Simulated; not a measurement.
Consider the ligand exchange at the Si–C bond: `[SiH3]C[AsH][SiH3]` + `[NH2][Mg][OH]` → `[NH2][Mg][O][SiH3]` + `C[AsH][SiH3]`.

Program: an electronic-structure code. Geometries: PBE0-D4/def2-TZVP. ΔE: electronic, gas phase. CCSD(T)/CBS adds triple-zeta CCSD(T) − MP2 to the extrapolated MP2 energy (def2 sets, frozen cores). DFT in def2-TZVPP. For As, Mg outer-core shells are correlated without core-valence functions, which leaves a few kJ/mol of doubt a bond. Scalar relativity is left out up to krypton. Each species was taken in one conformer, which may not be the lowest.

CCSD(T)/CBS gives -1.28 eV.

(1) Another level gave -1.23 eV. Which?
A. HF/def2-TZVPP
B. r2SCAN-D4/def2-TZVPP
C. B2PLYP/def2-TZVPP
D. PBE0/def2-TZVPP

Largest T1 diagnostic among the species: 0.011.

## Answers

(1) D. PBE0 -1.23, HF/def2-TZVPP -1.55, B2PLYP -1.34, r2SCAN-D4 -1.28 eV.

From PBE to PBE0 (25 % exact exchange), in def2-TZVPP and without D4, ΔE moves by −0.05 eV. In def2-TZVPP, CCSD(T) changes the Hartree–Fock value by +0.26 eV (the triples alone add +0.04 eV) and MP2 changes it by +0.28 eV. The D4 term adds +0.07 eV with B3LYP and +0.04 eV with PBE0; it sums over pairs of atoms, weighted by their polarisabilities, and B3LYP, whose exchange is more repulsive, gets the larger term.

B3LYP here is the variant with VWN-RPA as its local correlation; programs differ in this.

CCSD(T)/CBS has its own doubt, a few kJ/mol and more with outer-core shells, so smaller differences from it don't rank the levels.

Wall times of runs on species here (6 to 13 atoms): PBE0-D4/def2-TZVPP single point (4 runs), 0.6 to 6 s each; r2SCAN-D4/def2-TZVPP single point (4 runs), 1 to 7 s each; PBE0-D4/def2-TZVP vibrational analysis (3 runs), 16 s to 2.3 min each; CCSD(T)/def2-TZVPP single point (4 runs), 6 s to 6.6 min each. They ran on 2 to 4 threads of Arm Neoverse V1 or Arm Neoverse V2 (where recorded). Some hosts were shared with other jobs. The program was a development build.
